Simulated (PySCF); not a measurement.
Computed structure and properties of [Tb(CN)2]+

System: [Tb(CN)2]+ (singlet in the valence; each metal's 4f electrons, 8 of them, lie in its core potential, out of spins and levels); start: template (C2v). Method: PySCF 2.14.0, RKS PBE0, Tb lcecp-1-SVP with ECP54, C def2-SVP, N def2-SVP; non-relativistic Hamiltonian with scalar-relativistic core potentials where named; density fitting; no spin-orbit coupling.

Input of the relaxation:

```python
mol = gto.M(atom='''
Tb     0.00000     0.00000    -0.31030
C      2.23720    -0.00000     0.69090
N      3.30510    -0.00000     1.16880
C     -2.23720     0.00000     0.69090
N     -3.30510     0.00000     1.16880''',
    basis={'Tb': 'lcecp-1-SVP', 'C': 'def2-SVP', 'N': 'def2-SVP'},
    ecp={'Tb': 'lcecp-1-SVP'},
    charge=1, spin=0)
mf = dft.RKS(mol, xc='PBE0')
mf.grids.atom_grid = (50, 194)  # f atoms: unpruned, at least (60, 302)
mf = mf.density_fit()  # fitting sets: Tb AutoAux, C def2-universal-JKFIT, N def2-universal-JKFIT
mf.conv_tol = 1e-08; mf.max_cycle = 55
mf.kernel(dm0)  # dm0: converged density of the start geometry
# quasi-Newton relaxation in Cartesian coordinates to a largest gradient under 0.00045 Eh/bohr, steps kept in the point group
```

Run from Python with OMP_NUM_THREADS=2; the lines above give its settings. Where DIIS fails, smearing, a level shift and second-order steps follow.
It took 22 s on 2 threads of AMD EPYC 9R45 96-Core Processor (Zen 5), on a shared host, from the converged density of the start.

Course of the relaxation:

```tsv
step	energy above end (eV)	largest force component within the symmetry (eV/Å)
0	0.4799	1.544
1	0.2271	0.719
2	0.0785	0.630
3	0.0447	0.435
4	0.0099	0.240
5	0.0040	0.092
6	0.0034	0.027
7	0.0030	0.025
8	0.0017	0.099
9	0.0010	0.247
10	0.0002	0.051
11	0.0000	0.043
12	0.0000	0.018
```

Relaxed geometry (C2v):

```xyz
5

Tb    0.0000    0.0000   -0.5832
C     1.8605    0.0000    0.6996
N     2.8647    0.0000    1.2966
C    -1.8605    0.0000    0.6996
N    -2.8647    0.0000    1.2966
```

| contact | Å |
| --- | --- |
| Tb1–C2 (CN) | 2.260 |
| Tb1–C4 (CN) | 2.260 |

On the finer grid (75, 302):

- HOMO: -14.17 eV
- LUMO: -8.66 eV
- Dipole about the centre of mass: 8.10 D
- Set of Mulliken populations of Tb1 outside the core potential: s 2.27, p 6.12, d 0.99, f 0.03
- D3(BJ) dispersion energy (not in the energies): -0.099 eV

```
atom  Mulliken (e)  Löwdin (e)  spin (e)
 Tb1          1.59        1.32      0.00
  C2         -0.32       -0.26      0.00
  N3          0.03        0.10      0.00
  C4         -0.32       -0.26      0.00
  N5          0.03        0.10      0.00
```

The 4f levels lie in the core potential and are missing. Their spin isn't counted.

On the grid (50, 194), as all that follows. Harmonic modes: a minimum within the noise of the softest modes; lowest 46 cm⁻¹ (negative: unstable), highest 2275 cm⁻¹, zero-point energy 0.372 eV.

Taking off one CN (charge -1, singlet; the rest: singlet) in vacuum, both parts rigid, costs 13.67 eV; the small basis without counterpoise inflates it. Most of it is the attraction of opposite charges; other ways to part are cheaper, and one spin state was tried for the rest.

Rigid scan of CN along the line from its metal:

distance to C2 (Å), energy (eV) and a bar:
```
     1.96      0.923 #######
     2.06      0.360 ###
     2.16      0.079 #
     2.26      0.000 
     2.36      0.064 
     2.46      0.227 ##
     2.66      0.729 #####
     2.96      1.653 ############
     3.36      2.835 #####################
     3.86      3.982 ##############################
```

One start shape was tried, so this needn't be the lowest isomer.

An lcecp potential fixes the number of 4f electrons, so in runs with it no electron can move into or out of that shell.
